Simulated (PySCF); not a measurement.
Job file and geometry (Å, from GFN2-xTB) of an NMR shielding run on `C=C(C#N)[C@@H]([SiH3])[SeH]`, C₄H₇NSeSi, GIAO PBE0/pcSseg-1 NMR shielding, non-relativistic, gas phase in PySCF 2.14.0, density-fitted response routines; density fitting, a coarse starting grid and PySCF grid level 2 are the driver's defaults:

```
$ OMP_NUM_THREADS=1 python probes_run.py task.json out

{"job": {"kind": "nmr", "xc": "PBE0", "basis": "pcSseg-1"}, "charge": 0, "multiplicity": 1}
C     -1.794941    -0.529988     0.593036
C     -0.962897     0.370992     0.073133
C     -1.138143     1.746132     0.369351
N     -1.263369     2.864846     0.585809
C      0.225020     0.102942    -0.787710
Si     1.854802     0.112235     0.243641
Se     0.102911    -1.567513    -1.842854
H     -1.692284    -1.580481     0.373176
H     -2.609709    -0.239793     1.233881
H      0.297507     0.879005    -1.556703
H      1.902299     1.380434     0.965663
H      2.957300    -0.043701    -0.698683
H      1.758254    -1.023080     1.164216
H      0.362570    -2.472502    -0.738122
```

Q: What does the program print?

A: 
```
coarse grid: 56888 points
cycle   1  E = -2901.3756141523  dE = -2.386e-01  |g| = 7.698e-01  |ddm| = 3.738e+00
cycle   2  E = -2901.2665261364  dE =  1.091e-01  |g| = 9.145e-01  |ddm| = 1.135e+00
cycle   3  E = -2901.3868663276  dE = -1.203e-01  |g| = 4.463e-01  |ddm| = 9.971e-01
cycle   4  E = -2901.4283058399  dE = -4.144e-02  |g| = 6.589e-02  |ddm| = 3.392e-01
cycle   5  E = -2901.4289624717  dE = -6.566e-04  |g| = 2.105e-02  |ddm| = 8.231e-02
cycle   6  E = -2901.4290840707  dE = -1.216e-04  |g| = 4.406e-03  |ddm| = 2.541e-02
cycle   7  E = -2901.4290880966  dE = -4.026e-06  |g| = 1.295e-03  |ddm| = 5.691e-03
final grid: 118432 points
cycle   8  E = -2901.4291423133  dE =  5.424e-07  |g| = 2.063e-03  |ddm| = 4.496e-03
cycle   9  E = -2901.4291397589  dE =  2.554e-06  |g| = 3.840e-03  |ddm| = 5.941e-03
cycle  10  E = -2901.4291432978  dE = -3.539e-06  |g| = 5.285e-04  |ddm| = 3.788e-03
cycle  11  E = -2901.4291433544  dE = -5.666e-08  |g| = 1.090e-04  |ddm| = 4.594e-04
cycle  12  E = -2901.4291433572  dE = -2.831e-09  |g| = 1.994e-05  |ddm| = 1.138e-04
cycle  13  E = -2901.4291433573  dE = -8.458e-11  |g| = 2.092e-06  |ddm| = 2.181e-05
converged SCF energy = -2901.4291433573

GIAO shielding tensors (ppm)
atom      isotropic    diamagn.    paramagn.     s11        s22        s33       span
  0 C       47.247     250.386    -203.139    -73.718     49.506    165.952    239.670
  1 C       54.601     259.828    -205.227    -61.750     71.981    153.572    215.322
  2 C       63.425     259.388    -195.963    -60.155    -44.674    295.103    355.258
  3 N      -53.355     340.857    -394.212   -195.419   -184.271    219.624    415.043
  4 C      155.197     248.682     -93.484    135.123    149.845    180.625     45.502
  5 Si     397.178     879.651    -482.473    352.041    383.678    455.814    103.773
  6 Se    1710.201    2997.554   -1287.353   1330.310   1605.861   2194.432    864.122
  7 H       25.341      31.200      -5.860     20.705     23.538     31.780     11.075
  8 H       25.255      28.681      -3.426     21.919     24.470     29.375      7.456
  9 H       29.058      30.993      -1.935     23.132     28.367     35.674     12.542
 10 H       27.008      29.389      -2.381     22.584     25.724     32.715     10.132
 11 H       27.335      28.995      -1.660     23.475     25.661     32.871      9.396
 12 H       28.188      29.720      -1.532     24.736     27.284     32.544      7.808
 13 H       29.389      30.712      -1.323     21.095     26.565     40.507     19.411
```

Relativistic effects, spin–orbit coupling among them, are left out; they matter for Se and for the light atoms bonded to it.

Size and cost of the density-fitted run: 185 basis functions, 58 s wall time on 1 thread of an Arm Neoverse N1, shared host; peak memory 0.97 GiB.
